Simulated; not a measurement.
Reactions of `[SiH3][GaH][Cl]`.

Isolated molecules relaxed with PBE0-D4/def2-TZVP; ΔE leaves out vibrations. CCSD(T)/CBS adds triple-zeta CCSD(T) − MP2 to the extrapolated MP2 energy (def2 sets, frozen cores). This one scheme is used for every species. Elements past krypton have def2 core potentials. For Br, Ga, Se, Sn outer-core shells are correlated without core-valence functions, which leaves a few kJ/mol of doubt a bond. Scalar relativity is left out up to krypton. Each species was taken in one conformer, which may not be the lowest.

| reaction | HF/CBS(def2) (eV) | CCSD(T)/CBS(def2) (eV) |
| --- | --- | --- |
| `[SiH3][GaH][Cl]` + `NC[SeH]` → `NC[Se][SiH3]` + `[Cl][GaH2]` | -0.51 | -0.49 |
| `[SiH3][GaH][Cl]` + H₂S → `[SiH3][GaH][SH]` + HCl | 0.44 | 0.24 |
| `[SiH3][GaH][Cl]` + `CB(O)S` → `[CH3][GaH][SiH3]` + `OB(S)Cl` | 0.88 | 0.68 |
| `[SiH3][GaH][Cl]` + HBr → `[Cl][GaH][Br]` + SiH₄ | -1.40 | -1.14 |
| `[SiH3][GaH][Cl]` + `O[Si](O)(O)F` → `O[Si](O)(F)O[SiH3]` + `[Cl][GaH2]` | -1.18 | -0.85 |
| `[SiH3][GaH][Cl]` + `BO[SiH2]S` → `BO[SiH2]S[SiH3]` + `[Cl][GaH2]` | -0.44 | -0.42 |
| `[SiH3][GaH][Cl]` + `[OH][SnH]([F])[F]` → `[F][SnH]([F])[O][SiH3]` + `[Cl][GaH2]` | -1.12 | -0.80 |
| `[SiH3][GaH][Cl]` + `BS` → `B[S][GaH][SiH3]` + HCl | 0.64 | 0.40 |
| `[SiH3][GaH][Cl]` + `N[SiH3]` → `[SiH3][NH][GaH][SiH3]` + HCl | 0.91 | 0.63 |
| `[SiH3][GaH][Cl]` + HCl → `[Cl][GaH][Cl]` + SiH₄ | -1.30 | -1.02 |

Largest T1 diagnostic: 0.015, for `BS`.

Wall times of runs on species here: PBE0-D4/def2-TZVP vibrational analysis (22 runs), 1.5 s to 3.5 min each. They ran on 2 to 4 threads of various AMD EPYC, Arm Neoverse and Intel Xeon processors (where recorded), plus one NVIDIA H100 GPU for one of the runs. Some shared hosts and GPUs; development build.
